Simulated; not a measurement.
A set of 12 reactions (ligand exchange), with CCSD(T)/CBS values in kJ/mol:

```
                                                                   reaction      ΔE
                        `CCN(C)BCl` + `OC(F)(F)F` → `FC(F)(F)OBCl` + `CCNC`    35.6
    `[GeH3][Se][GeH3]` + `[SiH3][SeH]` → `[SiH3][Se][GeH3]` + `[GeH3][SeH]`     0.2
`C=C([SiH3])C[SiH3]` + `CC1N[SiH2]1` → `CC1[SiH2]N1[SiH3]` + `C=C(C)[SiH3]`   -73.4
       `B[C](=C)[AlH][CH3]` + `O[SiH2]F` → `BO[SiH2]F` + `C=[CH][AlH][CH3]`  -111.9
                   `CN[CH2][AlH][NH2]` + CH₃NH₂ → `C[NH][AlH][NH2]` + `CNC`  -102.1
  `[CH3][Ge]([SiH3])([Cl])[Cl]` + NH₃ → `[CH3][Ge]([NH2])([Cl])[Cl]` + SiH₄     6.9
             `O=C=[N][Al]([F])[Cl]` + H₂Se → `[F][Al]([Cl])[SeH]` + `N=C=O`    17.7
       `[SiH3][NH][AlH][Cl]` + `NC(O)O` → `OC(O)N[SiH3]` + `[NH2][AlH][Cl]`    13.2
                  `OCCN[SiH3]` + `[SiH3]C#CS` → `[SiH3]C#CS[SiH3]` + `NCCO`   -16.8
                      `[AlH2][SeH]` + `N=C(N)O` → `N=C(O)[NH][AlH2]` + H₂Se    18.9
                 `O=C[Se][GeH3]` + `OC(O)O` → `OC(O)[O][GeH3]` + `O=C[SeH]`    42.0
                           `[SiH3]BCl` + `N[SiH3]` → `[SiH3]BN[SiH3]` + HCl   -43.4
```

Gas-phase electronic energies from the program, PBE0-D4/def2-TZVP geometries. CCSD(T)/CBS adds triple-zeta CCSD(T) − MP2 to the extrapolated MP2 energy (def2 sets, frozen cores). This one scheme is used for every species. Functionals use def2-TZVPP. B3LYP here is the variant with VWN-RPA as its local correlation; programs differ in this. For Ge, Se outer-core shells are correlated without core-valence functions, which leaves a few kJ/mol of doubt a bond. Scalar relativity is left out up to krypton. Each species was taken in one conformer, which may not be the lowest.

**Question.** Give the mean, mean absolute and largest difference (level minus CCSD(T)/CBS, kJ/mol) for: PBE-D4, r2SCAN-D4, PBE0-D4, B3LYP-D4, ωB97X-V, r2SCAN, PBE0, B3LYP, HF/def2-TZVPP, SCS-MP2/def2-TZVPP, CCSD/def2-TZVPP, MP2/def2-QZVPP, HF/CBS(def2), MP2/CBS(def2). (An estimate is asked.)

**Answer.** The calculation gave: 
```
             level  mean  mean absolute  largest
            PBE-D4   2.9            5.8     14.4
         r2SCAN-D4   0.2            1.7      3.3
           PBE0-D4   2.4            4.1      9.3
          B3LYP-D4  -0.7            2.7      4.9
           ωB97X-V  -0.7            2.5     -6.2
            r2SCAN   0.1            2.0     -4.8
              PBE0   2.2            4.3      9.2
             B3LYP  -1.0            4.1    -10.5
     HF/def2-TZVPP  -4.5           11.9    -24.1
SCS-MP2/def2-TZVPP  -2.1            4.0    -11.2
   CCSD/def2-TZVPP  -1.4            3.6      8.5
    MP2/def2-QZVPP  -0.3            2.0     -4.9
      HF/CBS(def2)  -5.1           12.4    -25.2
     MP2/CBS(def2)   0.3            2.5      5.3
```

The largest T1 diagnostic in the set is 0.018, for `N=C=O` (customary mark 0.02).

CCSD(T)/CBS is a level of theory with its own doubt, and the functionals carry their triple-zeta basis error, so these figures describe this set and don't rank the functionals.

Wall-clock times of runs on species here (2 to 15 atoms): PBE-D4/def2-TZVPP single point (47 runs), 0.25 to 20 s each on 2 to 4 threads, plus one NVIDIA H100 GPU for 2 of the runs; B3LYP-D4/def2-TZVPP single point (47 runs), 0.25 to 20 s each on 2 to 4 threads, plus one NVIDIA H100 GPU for 2 of the runs; wB97X-V/def2-TZVPP single point (47 runs), 0.6 to 21 s each on 2 to 4 threads, plus one NVIDIA H100 GPU for 2 of the runs; CCSD(T)/def2-QZVPP single point (8 runs), 0.95 to 49 s each on 2 to 4 threads, plus one NVIDIA H100 GPU for 2 of the runs; PBE0-D4/def2-TZVP relaxation (47 runs), 0.65 to 99 s each on 2 to 4 threads, plus one NVIDIA H100 GPU for 3 of the runs; PBE0-D4/def2-TZVP vibrational analysis (36 runs), 1.5 s to 4.9 min each on 2 to 4 threads, plus one NVIDIA H100 GPU for one of the runs. They ran on various AMD EPYC, Arm Neoverse and Intel Xeon processors (where recorded). Some hosts and some GPUs were shared with other jobs. The program was a development build.
